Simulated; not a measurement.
Compare A (`[SiH3]/C=C\CCl`) with its isomer B (`C[Si@H]1C[C@H]1Cl`).

Gas-phase electronic energies from the program, PBE0-D4/def2-TZVP geometries. CCSD(T)/CBS adds triple-zeta CCSD(T) − MP2 to the extrapolated MP2 energy (def2 sets, frozen cores). Functionals use def2-TZVPP. Each species was taken in one conformer, which may not be the lowest.

(1) Which isomer does CCSD(T)/CBS put lower? Give the gap. (Best estimate.)

(2) Give E(B) − E(A) in kJ/mol with ωB97M-V, PBE-D4, r2SCAN-D4, B2PLYP, MP2/def2-TZVPP, PBE0-D4, HF/def2-TZVPP. (Estimate.)

Largest T1 diagnostic: 0.011.

Results:

(1) The program gave: B, by 1.4 kJ/mol. So small a gap doesn't settle the order.

(2) The program gave: ωB97M-V -11.3, PBE-D4 -15.8, r2SCAN-D4 -15.3, B2PLYP 3.1, MP2/def2-TZVPP -10.4, PBE0-D4 -18.0, HF/def2-TZVPP 32.9. The order is the other way round with B2PLYP, HF/def2-TZVPP.

In def2-TZVPP, CCSD(T) changes the Hartree–Fock value by −30.7 kJ/mol (the triples alone add −1.6 kJ/mol) and MP2 changes it by −43.3 kJ/mol.

Wall-clock times of runs on species here (12 atoms): PBE-D4/def2-TZVPP single point (2 runs), 2.8 to 3.6 s each; CCSD(T)/def2-TZVPP single point (2 runs), 3.2 to 3.3 min each. They ran on 4 threads of Arm Neoverse V1 or Arm Neoverse V2. The hosts were shared, so the times are rough. The program was a development build.
